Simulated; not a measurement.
Input (SVWN5/def2-TZVP):

Input:
```yaml
crystal:
  periodic: [false, false, false]
  atoms:
    - {symbol: B, position_ang: [0.14414957, -0.00616732, -0.00768719]}
    - {symbol: H, position_ang: [-0.40731316, -1.05719127, -0.00044344]}
    - {symbol: H, position_ang: [-0.31343467, 1.08802789, 0.03887940]}
basis:
  gaussian:
    orbitals: def2-TZVP
hamiltonian:
  xc: {name: SVWN5}
magnetization: {spin_polarized: true, initial_magnetization: 1}
relax: {f_tol: 0.003, max_steps: 100}
```

Output:

```
WARN dft: RAYON_NUM_THREADS=1 ignored (pool sized by the plan → 1); use --threads N
Functional definition: SVWN5
integrals: 0.00 GiB planned
257 factors; their error is unknown
mean field: 0.07 GiB planned
mean field evaluation 1: about -695.8010 eV, gradient 1.2e1 eV
mean field evaluation 2: about -696.3059 eV, gradient 8.5e0 eV
mean field evaluation 4: about -696.8450 eV, gradient 1.7e-1 eV
mean field evaluation 8: about -696.8394 eV, gradient 8.0e-3 eV
mean field evaluation 16: about -695.8420 eV, gradient 7.8e-2 eV
mean field -696.83939301 eV, -25.6083753585 hartree, gradient 9.4e-6 eV, S^2 0.751250; 3 other end points of the search recorded, 0 dependent functions left out
the calculation of the forces begins
reference -696.83942249 eV, -25.6083764416 hartree; 4, 3 occupied and 39, 40 virtual orbitals, 257 factors
relax step   1: F+E_penalty+E_count = -696.83939301 eV  Δ(F+E_penalty+E_count) = +0.000e0 eV  max|allowed force component| = 3.337e-1 eV/Å  Δτ_max = 0.0000 Å  (57 SCF iters, accepted)
these checks for a lower state are left out or cut short: starts, cluster_reference, orbital_swaps, neighbouring_geometries, increment
integrals: 0.00 GiB planned
257 factors; their error is unknown
mean field: 0.07 GiB planned
mean field evaluation 32: about -696.8442 eV, gradient 7.3e-4 eV
mean field -696.84418008 eV, -25.6085512801 hartree, gradient 1.5e-5 eV, S^2 0.751267; 0 other end points of the search recorded, 0 dependent functions left out
the calculation of the forces begins
reference -696.84420951 eV, -25.6085523616 hartree; 4, 3 occupied and 39, 40 virtual orbitals, 257 factors
relax step   2: F+E_penalty+E_count = -696.84418008 eV  Δ(F+E_penalty+E_count) = -4.787e-3 eV  max|allowed force component| = 9.227e-2 eV/Å  Δτ_max = 0.0124 Å  (28 SCF iters, accepted)
these checks for a lower state are left out or cut short: starts, cluster_reference, orbital_swaps, neighbouring_geometries, increment
integrals: 0.00 GiB planned
257 factors; their error is unknown
mean field: 0.07 GiB planned
mean field -696.84460215 eV, -25.6085667908 hartree, gradient 2.1e-5 eV, S^2 0.751272; 0 other end points of the search recorded, 0 dependent functions left out
the calculation of the forces begins
reference -696.84463156 eV, -25.6085678716 hartree; 4, 3 occupied and 39, 40 virtual orbitals, 257 factors
relax step   3: F+E_penalty+E_count = -696.84460215 eV  Δ(F+E_penalty+E_count) = -4.221e-4 eV  max|allowed force component| = 1.039e-2 eV/Å  Δτ_max = 0.0040 Å  (20 SCF iters, accepted)
these checks for a lower state are left out or cut short: starts, cluster_reference, orbital_swaps, neighbouring_geometries, increment
integrals: 0.00 GiB planned
257 factors; their error is unknown
mean field: 0.07 GiB planned
mean field -696.84460803 eV, -25.6085670068 hartree, gradient 1.7e-5 eV, S^2 0.751271; 0 other end points of the search recorded, 0 dependent functions left out
the calculation of the forces begins
reference -696.84463744 eV, -25.6085680876 hartree; 4, 3 occupied and 39, 40 virtual orbitals, 257 factors
relax step   4: F+E_penalty+E_count = -696.84460803 eV  Δ(F+E_penalty+E_count) = -5.879e-6 eV  max|allowed force component| = 2.551e-3 eV/Å  Δτ_max = 0.0006 Å  (20 SCF iters, accepted)
integrals: 0.00 GiB planned
257 factors; their error is unknown
mean field: 0.07 GiB planned
mean field evaluation 64: about -696.8446 eV, gradient 1.0e-5 eV
mean field -696.84460803 eV, -25.6085670068 hartree, gradient 1.7e-5 eV, S^2 0.751271; 4 other end points of the search recorded, 0 dependent functions left out
the calculation of the forces begins
reference -696.84463744 eV, -25.6085680876 hartree; 4, 3 occupied and 39, 40 virtual orbitals, 257 factors
Total energy: -696.84463744 eV, -25.6085680876 hartree
Atom 0 at     0.143917    -0.006157    -0.007675 Å, force     0.002551    -0.000109    -0.000136 eV/Å
Atom 1 at    -0.407903    -1.073346    -0.000746 Å, force    -0.001259     0.000416     0.000075 eV/Å
Atom 2 at    -0.312611     1.104172     0.039169 Å, force    -0.001291    -0.000307     0.000061 eV/Å
Dipole moment:    -0.111634     0.004776     0.005953 e Å
```
